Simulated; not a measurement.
Results of a calculation; reference values are marked as such.
Exchange energies: the exact (Fock) value of the Kohn-Sham orbitals and density-functional approximations, in hartree. Species: Tb4+ [Xe] 4f7; Hg [Hg]; Rf2+ [Rn] 5f14 7s2; K+ [Ar]; Si3+ [Ne] 3s1. Level of theory: non-relativistic Kohn-Sham, exchange-only B88, spin-polarised, spherical densities, point nucleus (a radial shooting solver on a logarithmic mesh with Libxc functionals). Every spin shell is full or empty, so the densities are truly spherical. Functionals are evaluated on that one density, not self-consistently.

functional      Tb4+        Hg      Rf2+        K+      Si3+
exact       -241.360  -345.000  -527.408  -32.5363  -19.4750
LDA          -231.20   -331.99   -509.76   -30.091   -17.834
PBE          -240.63   -343.92   -525.81   -32.355   -19.365
PBEsol       -236.70   -338.90   -519.04   -31.448   -18.764
revPBE       -240.90   -344.21   -526.17   -32.473   -19.461
PW86         -240.83   -343.76   -525.06   -32.663   -19.586
OPTX         -245.39   -351.63   -539.14   -32.573   -19.477
WC           -239.80   -342.96   -524.62   -32.049   -19.144
G96          -242.57   -346.70   -530.05   -32.566   -19.497
TPSS         -240.66   -343.62   -524.96   -32.586   -19.531
revTPSS      -239.32   -341.98   -522.87   -32.358   -19.407
r2SCAN       -241.15   -344.46   -526.22   -32.542   -19.489
MS2          -239.99   -342.79   -523.94   -32.539   -19.510
Tao-Mo       -239.54   -342.21   -523.18   -32.460   -19.467
TASK         -236.60   -338.77   -518.80   -31.589   -18.936
MVS          -241.64   -345.32   -527.60   -32.481   -19.437

Cost: 5 timed runs behind this needed 0.17 to 0.51 s of wall time each (median 0.36 s), on one thread (processor not recorded).
